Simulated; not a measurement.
This triplet is an excited state, 1.30 eV above the relaxed singlet at the level composite: frozen-core CCSD(T) with HF/cc-pVQZ and the correlation energy extrapolated as X^-3 from cc-pVTZ and cc-pVQZ, plus CCSDT(Q) minus CCSD(T) in cc-pVDZ.

Species: H2NS, SMILES `[NH+]S` (excited triplet) (charge 1, multiplicity 3).

Problem. Give a relaxed geometry from PBE0-D3(BJ)/def2-TZVP.

Solution. One answer among several that fit: the end point of this relaxation, one of several conformers (outside a Z-matrix the atoms follow the SMILES, hydrogens last).
Z-matrix (Å, degrees):
```
N
H 1 1.0285
S 1 1.5752 2 131.16
H 3 1.3717 1 96.90 2 -101.05
```
